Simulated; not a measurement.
Question: Species: Fm60+. Configuration: [Kr] 4d4 (the NIST ground configuration). Calculated with a radial shooting solver on a logarithmic mesh with Libxc functionals: scalar-relativistic Kohn-Sham, PBEsol, spin-polarised, spherical densities, finite nucleus; open shells are filled with parallel spins first (spin-orbit coupling, left out, can overturn this in heavy ions); Fermi nuclear charge, rms radius 5.89 fm (estimated from 0.836 A^(1/3) + 0.57 fm). Some entries of the table are withheld. Estimate them.

orbital  occ.  eigenvalue (eV)  <1/r> (bohr^-1)  <r> (bohr)
1s up       1        -145975.2            143.7     0.01200
1s down     1        -145975.0            143.7     0.01200
2s up       1        -30994.42            33.95     0.05031
2s down     1        -30987.68            33.96     0.05030
2p up       3        -25598.01            26.92     0.04808
2p down     3        -25591.97            26.93     0.04807
3s up       1        -10478.82            12.55      0.1289
3s down     1        -10474.87            12.55      0.1288
3p up       3        -8994.897            10.61      0.1344
3p down     3        -8990.538            10.62      0.1343
3d up       5        -7903.078            9.736      0.1223
3d down     5        -7896.959            9.736      0.1223
4s up       1        -4882.541            5.983      0.2593
4s down     1        -4865.696            5.983      0.2593
4p up       3        -4342.546            5.261      0.2751
4p down     3        -4325.983            5.257      0.2753
4d up       4        -3908.715            4.868      0.2733
4d down     0        -3892.048            4.865      0.2735
5s up       0        -2800.518            3.434      0.4432
5s down     0        -2792.377            3.425      0.4440
5p up       0              (1)            3.102      0.4697
5p down     0              (2)            3.094      0.4705

Answer: 
(1) 5p up eigenvalue (eV): -2555.001
(2) 5p down eigenvalue (eV): -2547.696

The run behind this took 0.2 s of wall time on one thread (processor not recorded).
